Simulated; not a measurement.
Results of a calculation; reference values are marked as such.
Ionisation ladder of europium, from Eu XXIII to Eu XLIV. Each ion is in the ground configuration listed by NIST, and IE = E(next ion) - E(this ion). Level of theory: non-relativistic Kohn-Sham, PBE, spin-polarised, spherical densities, point nucleus; open shells are filled with parallel spins first (spin-orbit coupling, left out, can overturn this in heavy ions); relativity is left out, which matters for an element this heavy (a radial shooting solver on a logarithmic mesh with Libxc functionals).

species         configuration  E (hartree)  IE, Delta-SCF (eV)  -e(HOMO) (eV)     HOMO  IE, NIST (eV)       kind  error (eV)
Eu XXIII             [Kr] 4d5  -10222.7570              718.43         698.95    4d up            709     theory        +9.4
Eu XXIV              [Kr] 4d4  -10196.3552              757.73         738.00    4d up            755     theory        +2.7
Eu XXV               [Kr] 4d3  -10168.5090              797.52         777.55    4d up            795     theory        +2.5
Eu XXVI              [Kr] 4d2  -10139.2008              837.73         817.56    4d up            838     theory        -0.3
Eu XXVII             [Kr] 4d1  -10108.4146              878.33         857.97    4d up            879     theory        -0.7
Eu XXVIII                [Kr]  -10076.1367              1032.6         1012.4       4p           1037     theory        -4.4
Eu XXIX     [Ar] 3d10 4s2 4p5  -10038.1902              1072.9         1052.8  4p down           1078     theory        -5.1
Eu XXX      [Ar] 3d10 4s2 4p4   -9998.7607              1112.9         1093.0  4p down           1124     theory       -11.1
Eu XXXI     [Ar] 3d10 4s2 4p3   -9957.8606              1165.2         1144.3    4p up           1167     theory        -1.8
Eu XXXII    [Ar] 3d10 4s2 4p2   -9915.0389              1206.9         1186.1    4p up           1249     theory       -42.1
Eu XXXIII   [Ar] 3d10 4s2 4p1   -9870.6850              1248.2         1227.7    4p up           1296     theory       -47.8
Eu XXXIV        [Ar] 3d10 4s2   -9824.8137              1353.3         1332.9       4s           1406     theory       -52.7
Eu XXXV         [Ar] 3d10 4s1   -9775.0794              1399.5         1378.9    4s up         1456.1  semi-emp.       -56.6
Eu XXXVI            [Ar] 3d10   -9723.6486              2507.5         2457.8       3d           2495     theory       +12.5
Eu XXXVII            [Ar] 3d9   -9631.5009              2607.6         2557.3  3d down           2591     theory       +16.6
Eu XXXVIII           [Ar] 3d8   -9535.6749              2708.7         2658.0  3d down           2697     theory       +11.7
Eu XXXIX             [Ar] 3d7   -9436.1316              2810.8         2759.6  3d down           2807     theory        +3.8
Eu XL                [Ar] 3d6   -9332.8368              2913.6         2862.1  3d down           2914     theory        -0.4
Eu XLI               [Ar] 3d5   -9225.7632              3047.9         2994.3    3d up           3022     theory       +25.9
Eu XLII              [Ar] 3d4   -9113.7563              3155.8         3101.6    3d up           3168     theory       -12.2
Eu XLIII             [Ar] 3d3   -8997.7835              3264.7         3210.1    3d up           3279     theory       -14.3
Eu XLIV              [Ar] 3d2   -8877.8081              3374.5         3319.5    3d up           3398     theory       -23.5

Reference values: NIST Atomic Spectra Database (exp. = measured, semi-emp. = semi-empirical, theory = theoretical value adopted there). The ionisation energy per charge of the ion left behind rises most, in proportion, at Eu XXXVI ([Ar] 3d10), from 39.986 to 69.652 eV. Relativity is left out here, which matters for elements this heavy. Open shells are spherical and high-spin; term and fine-structure splittings are not resolved.

Timing: 23 timed runs behind this took 0.09 to 0.14 s of wall time each (median 0.11 s), on one thread (processor not recorded).
